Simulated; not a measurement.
Results of a calculation; reference values are marked as such.
All-electron atom: Cm3+ in [Xe] 4f14 5d10 5f7 6s1.5 6p6 6f0.5 (fractional occupations, a model configuration).

Level of theory: Dirac Kohn-Sham, PBE, spin-unpolarised, spherical densities, finite nucleus; open shells are shared between the two j in proportion to 2j + 1; Fermi nuclear charge, rms radius 5.8153 fm (a radial shooting solver on a logarithmic mesh with Libxc functionals).

Energy parts (hartree):
part                       energy
total                 -31336.6111
kinetic                39256.0505
electron-nucleus      -81584.9445
Hartree                11509.5117
exchange-correlation    -517.2287

Orbitals (lengths in bohr, moments of r in powers of bohr; <r^-3> diverges for s and p1/2):
orbital,occ.,eigenvalue (hartree),<r>,<1/r>,<r^-3>,<r^2>
1s1/2,2,-4718.273,0.01281,132.4,-,0.0002319
2s1/2,2,-896.7258,0.05290,33.81,-,0.003390
2p1/2,2,-867.1214,0.04254,33.83,-,0.002309
2p3/2,4,-692.9636,0.05333,23.94,41300,0.003469
3s1/2,2,-230.3293,0.1380,12.25,-,0.02196
3p1/2,2,-216.5773,0.1292,12.17,-,0.01961
3p3/2,4,-176.0020,0.1486,9.547,10440,0.02568
3d3/2,4,-154.1292,0.1278,9.451,1866,0.01916
3d5/2,6,-146.0998,0.1334,8.946,1399,0.02076
4s1/2,2,-61.00232,0.2987,5.255,-,0.1009
4p1/2,2,-54.67113,0.2961,5.149,-,0.09998
4p3/2,4,-43.86599,0.3337,4.251,2820,0.1265
4d3/2,4,-33.77740,0.3287,4.075,477.5,0.1244
4d5/2,6,-31.81913,0.3397,3.898,347.8,0.1327
4f5/2,6,-18.53605,0.3250,3.647,88.20,0.1232
4f7/2,8,-18.00733,0.3303,3.581,82.07,0.1271
5s1/2,2,-14.69511,0.6142,2.363,-,0.4219
5p1/2,2,-12.14779,0.6352,2.253,-,0.4532
5p3/2,4,-9.45814,0.7147,1.914,698.8,0.5734
5d3/2,4,-5.70912,0.7892,1.696,99.99,0.7071
5d5/2,6,-5.30690,0.8167,1.627,71.66,0.7572
5f5/2,3,-1.29942,1.167,1.131,9.416,1.635
5f7/2,4,-1.24576,1.196,1.103,8.544,1.721
6s1/2,1.5,-3.06745,1.337,1.003,-,1.994
6p1/2,2,-2.30020,1.475,0.8984,-,2.437
6p3/2,4,-1.83975,1.694,0.7615,115.0,3.213
6d3/2,0,-0.96384,2.284,0.5545,10.13,5.914
6d5/2,0,-0.92371,2.373,0.5319,7.144,6.378
6f5/2,0.214286,-0.39044,4.736,0.2594,0.4301,25.14
6f7/2,0.285714,-0.38795,4.781,0.2577,0.4158,25.60
7s1/2,0,-0.92095,3.044,0.4196,-,10.28
7p1/2,0,-0.73312,3.500,0.3631,-,13.61
7p3/2,0,-0.65230,3.908,0.3230,21.26,16.94
7f5/2,0,-0.23012,8.374,0.1626,0.2440,79.71

The highest occupied level is 6f7/2 at -10.557 eV. The configuration is held as typed, so some empty levels lie below it. Summed over all electrons, <r^2> = 60.99 bohr^2, which gives a Langevin (diamagnetic) susceptibility term of -48.3 x 10^-6 cm^3/mol. The electron density at the nucleus is 8.67e+06 e/bohr^3. The density falls to 0.001 e/bohr^3 at r = 3.76 bohr.

The calculation behind this took 0.33 s (wall time) on one thread of Arm Neoverse N1. The host was shared with other jobs.
